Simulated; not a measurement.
`CS[SiH](F)[SiH3]` + `ClB[SeH]` → `C[Se]BCl` + `F[SiH]([SiH3])S`  (substitution at a C–S bond)

Calculated with an electronic-structure code (gas phase, PBE0-D4/def2-TZVP geometries, no zero-point term in ΔE). CCSD(T)/CBS adds triple-zeta CCSD(T) − MP2 to the extrapolated MP2 energy (def2 sets, frozen cores). Functionals use def2-TZVPP. For Se outer-core shells are correlated without core-valence functions, which leaves a few kJ/mol of doubt a bond. Scalar relativity is left out up to krypton. Each species was taken in one conformer, which may not be the lowest.

**Question.** Is it downhill or uphill in electronic energy at CCSD(T)/CBS, and by how much? (Estimate.)

**Answer.** The program gave: Downhill: ΔE = -12.6 kJ/mol.

**Question.** What do these levels give: ωB97M-V, MP2/def2-TZVPP, SCS-MP2/def2-TZVPP, CCSD/def2-TZVPP, SCS-MP2/def2-QZVPP, CCSD/CBS(def2)? (An estimate is asked.)

**Answer.** The program gave: ωB97M-V -11.6, MP2/def2-TZVPP -16.3, SCS-MP2/def2-TZVPP -15.3, CCSD/def2-TZVPP -14.8, SCS-MP2/def2-QZVPP -13.9, CCSD/CBS(def2) -12.2 kJ/mol.

Largest T1 diagnostic among the species: 0.013.

In def2-TZVPP, CCSD(T) changes the Hartree–Fock value by −5.5 kJ/mol (the triples alone add −0.5 kJ/mol) and MP2 changes it by −6.5 kJ/mol.

Wall times of runs on species here (5 to 12 atoms): PBE0-D4/def2-TZVPP single point (4 runs), 2.4 to 8 s each; PBE0-D4/def2-TZVP vibrational analysis (3 runs), 90 s to 2.1 min each. They ran on 2 to 4 threads of various Arm Neoverse and Intel Xeon processors (where recorded). Some hosts were shared, so the times are rough. The program was a development build.
